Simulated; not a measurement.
The same ligand exchange along the group B, Ga, In.

Program: an electronic-structure code. Geometries: PBE0-D4/def2-TZVP. ΔE: electronic, gas phase. CBS: MP2 limit from def2 TZ/QZ plus the TZ coupled-cluster correction, frozen cores. This one scheme is used for every species. DFT in def2-TZVPP. Elements past krypton have def2 core potentials. For Ga, In outer-core shells are correlated without core-valence functions, which leaves a few kJ/mol of doubt a bond. Scalar relativity is left out up to krypton. Each species was taken in one conformer, which may not be the lowest.

| reaction | RPA@PBE/def2-TZVPP (kJ/mol) | LDA (SPW92) (kJ/mol) |
| --- | --- | --- |
| `B[SiH2]CF` + NH₃ → `B[SiH2]N` + `CF` | -61 | -56 |
| `FC[SiH2][GaH2]` + NH₃ → `N[SiH2][GaH2]` + `CF` | -49 | -40 |
| `FC[SiH2][InH2]` + NH₃ → `N[SiH2][InH2]` + `CF` | -48 | -42 |

Question: Give the CCSD(T)/CBS values in the same order. (Best estimate.)

Answer: the program gave: -63, -52, -49 kJ/mol.

Largest T1 diagnostic: 0.014, for `FC[SiH2][InH2]`.

Wall-clock times of runs on species here: PBE0-D4/def2-TZVP vibrational analysis (8 runs), 7.5 s to 2.3 min each. They ran on 2 to 4 threads of various AMD EPYC, Arm Neoverse and Intel Xeon processors (where recorded). Some shared hosts; development build.
